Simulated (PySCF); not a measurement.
A PySCF script (with the pyscf-properties extension) for the NMR shieldings of `C=COC[SiH2][SeH]`, C3H8OSeSi, on a GFN2-xTB geometry:

```python
import basis_set_exchange as bse
import numpy as np
from pyscf import gto, dft
from pyscf.prop import nmr

atoms = """
C     2.530532    0.962748    0.129407
C     1.679321   -0.044173    0.039088
O     0.340243    0.151653   -0.106140
C    -0.473673   -1.006142   -0.156004
Si   -2.262807   -0.362158   -0.363164
Se   -2.375668    1.496406    0.926205
H     2.196317    1.983473    0.088662
H     3.581637    0.783028    0.244104
H     1.999444   -1.080032    0.077223
H    -0.353457   -1.593794    0.761422
H    -0.183063   -1.642543   -0.997694
H    -3.213553   -1.351581    0.133921
H    -2.501166   -0.024197   -1.765008
H    -0.964785    1.726839    0.906073
"""
names = dict.fromkeys(["C", "O", "Si", "Se", "H"], "pcSseg-1")
basis = {el: gto.basis.parse(bse.get_basis(n, elements=[el], fmt="nwchem")) for el, n in names.items()}
mol = gto.M(atom=atoms, basis=basis, charge=0, verbose=0)
mf = dft.RKS(mol, xc="PBE0")
mf.grids.level = 2
mf.grids.alignment = dft.numint.BLKSIZE   # the property module wants whole blocks of grid points
mf.conv_tol = 1e-9
mf.kernel()

calc = nmr.RKS(mf)   # GIAO
C = mf.mo_coeff
Co = C[:, mf.mo_occ > 0]
resp = mf.gen_response(singlet=True, hermi=2)
def vind(x):   # induced exchange potential for any number of trial vectors
    d = np.einsum("pi,xij,qj->xpq", C, 2 * x.reshape(-1, C.shape[1], Co.shape[1]), Co, optimize=True)
    return np.einsum("xpq,pi,qj->xij", resp(d - d.transpose(0, 2, 1)), C, Co, optimize=True).ravel()
mo1, _ = nmr.rhf.solve_mo1(calc, with_cphf=vind)
sigma = calc.kernel(mo1)
for i, s in enumerate(sigma):   # ppm
    print("%2d %-2s %9.2f" % (i, mol.atom_pure_symbol(i), np.trace(s) / 3))
```

**Question.** What does it print?

**Answer.** 
```
 0 C      91.98
 1 C      24.84
 2 O     231.76
 3 C     128.82
 4 Si    380.45
 5 Se   2377.22
 6 H      27.00
 7 H      27.38
 8 H      25.34
 9 H      28.22
10 H      27.97
11 H      26.90
12 H      26.63
13 H      30.31
```

These numbers come from an equivalent density-fitted implementation of the same equations, which agrees with the script to about 0.01 ppm for H and up to a few tenths of a ppm for heavy atoms, so last digits may differ.

Relativistic effects, spin–orbit coupling among them, are left out; they matter for Se and for the light atoms bonded to it.

Size and cost of the density-fitted run: 173 basis functions, 58 s wall time on 1 thread of an Arm Neoverse N1, shared host; peak memory 0.78 GiB.
